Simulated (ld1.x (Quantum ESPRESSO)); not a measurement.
**PBE TM dataset for B, non-relativistic all-electron reference.**

The input file (ld1.x (Quantum ESPRESSO) 7.5):

```
&input
   title='B', zed=5., rel=0, dft='PBE', iswitch=3,
   config='[He] 2s1 2p2 3d-2',
   nld=3, rlderiv=4.50, eminld=-3.0, emaxld=5.0, deld=0.02
 /
 &inputp
   pseudotype=2, tm=.true., lloc=-1, rcloc=3.05,
   nlcc=.true., new_core_ps=.true., rcore=1.00,
   file_pseudopw='B.UPF', file_wfcaegen='ae.wfc', file_wfcncgen='nc.wfc', file_beta='beta', file_chi='chi'
 /
3
2S  1  0   1.00   0.00  1.25  1.25  0.0
2P  2  1   2.00   0.00  4.15  4.15  0.0
3D  3  2  -2.00   0.35  4.05  4.05  0.0
 &test
   configts(1)='2s1 2p2'
 /
```

Command:

```bash
ld1.x < B.in > B.out
```

Output (shortened: banner, matrices, multipoles, cross overlaps and the repeated all-electron block are left out):

```
Program LD1 v.7.5
     --------------------------- All-electron run ----------------------------

     B

     atomic number is  5.00
     dft =PBE   lsd =0 sic =0 latt =0  beta=0.20 tr2=1.0E-14
     Exchange-correlation= PBE
                           (   1   4   3   4   0   0   0)
     mesh =1059 r(mesh) = 101.04461 a.u. xmin = -7.00 dx = 0.01250
     1 Ry =  13.60569312 eV

     n l     nl                  e(Ry)          e(Ha)          e(eV)
     1 0     1S 1( 2.00)       -13.3535        -6.6768      -181.6840
     2 0     2S 1( 1.00)        -0.7287        -0.3644        -9.9150
     2 1     2P 1( 2.00)        -0.2983        -0.1492        -4.0589

     final scf error:  4.7E-15 reached in  23 iterations

     Etot =     -48.761922 Ry,     -24.380961 Ha,    -663.439745 eV

     Ekin =      48.568015 Ry,      24.284007 Ha,     660.801502 eV
     Encl =    -112.651698 Ry,     -56.325849 Ha,   -1532.704429 eV
     Eh   =      22.817842 Ry,      11.408921 Ha,     310.452559 eV
     Exc  =      -7.496081 Ry,      -3.748041 Ha,    -101.989378 eV

     normalization and overlap integrals

     s(1S/1S) =  1.000000  <r> =   0.3292  <r2> =    0.1473  r(max) =   0.2103
     s(2S/2S) =  1.000000  <r> =   1.9391  <r2> =    4.5319  r(max) =   1.5152
     s(2P/2P) =  1.000000  <r> =   2.2491  <r2> =    6.5416  r(max) =   1.5536

     ------------------------ End of All-electron run ------------------------

     --------------------- Generating NC pseudopotential ---------------------

      Generating local potential from pseudized AE potential:
      Matching radius rcloc =   3.0500

      Local pseudo, rcloc= 3.051 Estimated cut-off energy=     2.62 Ry

      Computing core charge for nlcc:

       r > 1.00 : true rho core
      Core charge pseudized with two Bessel functions
      Integrated core pseudo-charge :   0.37

      Wfc   2S  rcut= 1.241  Using Troullier-Martins method

      Wfc   2P  rcut= 4.119  Using Troullier-Martins method

      Wfc   3D  rcut= 4.017  Using Troullier-Martins method

     ------------------- End of pseudopotential generation -------------------

     Computing logarithmic derivative in   4.52371
     Computing logarithmic derivative in   4.52371
     Computing the partial wave expansion
     R is outside the sphere for l=    0 j= 0.00
     R is outside the sphere for l=    1 j= 0.00
     R is outside the sphere for l=    2 j= 0.00

     ---------------------- Testing the pseudopotential ----------------------

     B

     atomic number is  5.00   valence charge is  3.00
     dft =PBE   lsd =0 sic =0 latt =0  beta=0.20 tr2=1.0E-14
     mesh =1059 r(mesh) = 101.04461 xmin = -7.00 dx = 0.01250

     n l     nl             e AE (Ry)        e PS (Ry)    De AE-PS (Ry)
     1 0     2S   1( 1.00)       -0.72874       -0.72874        0.00000
     2 1     2P   1( 2.00)       -0.29833       -0.29833        0.00000

     eps = 1.7E-16  iter =  4

     Etot =     -48.761922 Ry,     -24.380961 Ha,    -663.439745 eV
     Etotps =    -4.974935 Ry,      -2.487467 Ha,     -67.687435 eV

     Ekin =       2.792490 Ry,       1.396245 Ha,      37.993756 eV
     Encl =      -8.452415 Ry,      -4.226208 Ha,    -115.000969 eV
     Ehrt =       3.702806 Ry,       1.851403 Ha,      50.379246 eV
     Ecxc =      -1.914500 Ry,      -0.957250 Ha,     -26.048094 eV
     (Ecc =      -0.363802 Ry,      -0.181901 Ha,      -4.949782 eV)
     Epseu=      -1.103316 Ry,      -0.551658 Ha,     -15.011374 eV

     ---------------------- End of pseudopotential test ----------------------
```

Generation and configuration tests took about 0.61 s on one core of a shared server CPU.

Transferability test of the new file with ld1.x, input:

```
&input
   title='B', zed=5., rel=0, dft='PBE', iswitch=2,
   config='[He] 2s1 2p2 3d-2'
 /
 &test
   file_pseudo='B.UPF', nconf=8,
   configts(1)='2s1 2p2',
   configts(2)='2s2 2p1',
   configts(3)='2s2 2p0',
   configts(4)='2s1 2p0',
   configts(5)='2s2 2p1.3',
   configts(6)='2s2 2p0.5',
   configts(7)='2s1 2p1',
   configts(8)='2s0 2p3'
 /
```

```bash
ld1.x < B.test.in > B.test.out
```

Pseudopotential blocks of its output, shortened (energy terms left out; the distinct warnings before each block abridged to one line each):

```
     ---------------------- Testing the pseudopotential ----------------------

     n l     nl             e AE (Ry)        e PS (Ry)    De AE-PS (Ry)
     1 0     2S   1( 1.00)       -0.72874       -0.72874       -0.00000
     2 1     2P   1( 2.00)       -0.29833       -0.29833       -0.00000

     eps = 2.9E-17  iter =  4

     Etot =     -48.761922 Ry,     -24.380961 Ha,    -663.439745 eV
     Etotps =    -4.974935 Ry,      -2.487467 Ha,     -67.687434 eV

     ---------------------- End of pseudopotential test ----------------------

          ---------------------- Testing the pseudopotential ----------------------

     n l     nl             e AE (Ry)        e PS (Ry)    De AE-PS (Ry)
     1 0     2S   1( 2.00)       -0.69373       -0.67774       -0.01599  !
     2 1     2P   1( 1.00)       -0.26525       -0.25633       -0.00892  !

     eps = 3.6E-15  iter =  9

     Etot =     -49.191483 Ry,     -24.595742 Ha,    -669.284227 eV
     Etotps =    -5.400959 Ry,      -2.700479 Ha,     -73.483789 eV
     dEtot_ae =      -0.429561 Ry
     dEtot_ps =      -0.426024 Ry,   Delta E=      -0.003537 Ry

     ---------------------- End of pseudopotential test ----------------------

          Warning: n=2, l=1 expected 0 nodes, found 1
     ---------------------- Testing the pseudopotential ----------------------

     n l     nl             e AE (Ry)        e PS (Ry)    De AE-PS (Ry)
     1 0     2S   1( 2.00)       -1.43362       -1.37578       -0.05784  !
     2 1     2P   1( 0.00)       -0.98243       -0.90839       -0.07404  !

     eps = 3.9E-16  iter = 12

     Etot =     -48.587184 Ry,     -24.293592 Ha,    -661.062311 eV
     Etotps =    -4.830389 Ry,      -2.415195 Ha,     -65.720795 eV
     dEtot_ae =       0.174738 Ry
     dEtot_ps =       0.144545 Ry,   Delta E=       0.030193 Ry

     ---------------------- End of pseudopotential test ----------------------

          ---------------------- Testing the pseudopotential ----------------------

     n l     nl             e AE (Ry)        e PS (Ry)    De AE-PS (Ry)
     1 0     2S   1( 1.00)       -2.31269       -2.22918       -0.08352  !
     2 1     2P   1( 0.00)       -1.87355       -1.70132       -0.17223  !

     eps = 1.8E-15  iter = 12

     Etot =     -46.719206 Ry,     -23.359603 Ha,    -635.647181 eV
     Etotps =    -3.033591 Ry,      -1.516796 Ha,     -41.274110 eV
     dEtot_ae =       2.042716 Ry
     dEtot_ps =       1.941344 Ry,   Delta E=       0.101372 Ry

     ---------------------- End of pseudopotential test ----------------------

          ---------------------- Testing the pseudopotential ----------------------

     n l     nl             e AE (Ry)        e PS (Ry)    De AE-PS (Ry)
     1 0     2S   1( 2.00)       -0.51857       -0.50612       -0.01245  !
     2 1     2P   1( 1.30)       -0.10171       -0.09805       -0.00367

     eps = 2.9E-15  iter = 12

     Etot =     -49.245788 Ry,     -24.622894 Ha,    -670.023082 eV
     Etotps =    -5.453473 Ry,      -2.726736 Ha,     -74.198278 eV
     dEtot_ae =      -0.483866 Ry
     dEtot_ps =      -0.478538 Ry,   Delta E=      -0.005328 Ry

     ---------------------- End of pseudopotential test ----------------------

          ---------------------- Testing the pseudopotential ----------------------

     n l     nl             e AE (Ry)        e PS (Ry)    De AE-PS (Ry)
     1 0     2S   1( 2.00)       -1.03816       -1.00870       -0.02946  !
     2 1     2P   1( 0.50)       -0.59458       -0.56473       -0.02986  !

     eps = 2.1E-15  iter =  9

     Etot =     -48.979185 Ry,     -24.489593 Ha,    -666.395763 eV
     Etotps =    -5.197569 Ry,      -2.598785 Ha,     -70.716534 eV
     dEtot_ae =      -0.217263 Ry
     dEtot_ps =      -0.222635 Ry,   Delta E=       0.005371 Ry

     ---------------------- End of pseudopotential test ----------------------

          ---------------------- Testing the pseudopotential ----------------------

     n l     nl             e AE (Ry)        e PS (Ry)    De AE-PS (Ry)
     1 0     2S   1( 1.00)       -1.43947       -1.42856       -0.01090  !
     2 1     2P   1( 1.00)       -0.98915       -0.95580       -0.03335  !

     eps = 4.3E-15  iter = 14

     Etot =     -48.136393 Ry,     -24.068196 Ha,    -654.928989 eV
     Etotps =    -4.360288 Ry,      -2.180144 Ha,     -59.324739 eV
     dEtot_ae =       0.625529 Ry
     dEtot_ps =       0.614647 Ry,   Delta E=       0.010882 Ry

     ---------------------- End of pseudopotential test ----------------------

          ---------------------- Testing the pseudopotential ----------------------

     n l     nl             e AE (Ry)        e PS (Ry)    De AE-PS (Ry)
     1 0     2S   1( 0.00)       -0.75779       -0.77454        0.01675  !
     2 1     2P   1( 3.00)       -0.32646       -0.33601        0.00956  !

     eps = 6.3E-15  iter = 12

     Etot =     -48.330970 Ry,     -24.165485 Ha,    -657.576345 eV
     Etotps =    -4.540420 Ry,      -2.270210 Ha,     -61.775566 eV
     dEtot_ae =       0.430952 Ry
     dEtot_ps =       0.434514 Ry,   Delta E=      -0.003562 Ry

     ---------------------- End of pseudopotential test ----------------------
```
